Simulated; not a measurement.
All-electron atom: neutral seaborgium in [Rn] 5f14 6d4 7s2 (the NIST ground configuration). Calculated with a radial shooting solver on a logarithmic mesh with Libxc functionals: Dirac Kohn-Sham, PBE, spin-unpolarised, spherical densities, point nucleus; open shells fill j = l - 1/2 first.

Normalised radial functions P(r) = r R(r) (large component), r in bohr:

| r | 5f7/2 | 6d3/2 |
|---|---|---|
| 0.0005552 | 0.0000 | 0.0000 |
| 0.0009117 | 0.0000 | 0.0000 |
| 0.001485 | 0.0000 | 0.0001 |
| 0.002419 | 0.0000 | 0.0003 |
| 0.003973 | 0.0000 | 0.0009 |
| 0.006472 | 0.0001 | 0.0028 |
| 0.01054 | 0.0004 | 0.0084 |
| 0.01731 | 0.0023 | 0.0245 |
| 0.02821 | 0.0119 | 0.0623 |
| 0.04595 | 0.0536 | 0.1256 |
| 0.07546 | 0.1940 | 0.1544 |
| 0.1229 | 0.4767 | 0.0065 |
| 0.2002 | 0.6353 | -0.2115 |
| 0.3288 | 0.0410 | 0.0174 |
| 0.5357 | -0.9629 | 0.3229 |
| 0.8727 | -1.0833 | -0.1534 |
| 1.433 | -0.5066 | -0.6849 |
| 2.334 | -0.1185 | -0.6186 |
| 3.803 | -0.0122 | -0.3034 |
| 6.245 | -0.0003 | -0.0788 |
| 10.17 | 0.0000 | -0.0086 |

5f7/2: eigenvalue -26.411 eV, 1 radial node at r = 0.335 bohr, <r> = 0.879 bohr, 90 % of the charge inside 1.36 bohr. 6d3/2: eigenvalue -3.964 eV, 3 radial nodes at r = 0.124, 0.323, 0.784 bohr, <r> = 2.29 bohr, 90 % of the charge inside 3.64 bohr.

Timing: the calculation behind this took 0.34 s on one thread (processor not recorded).
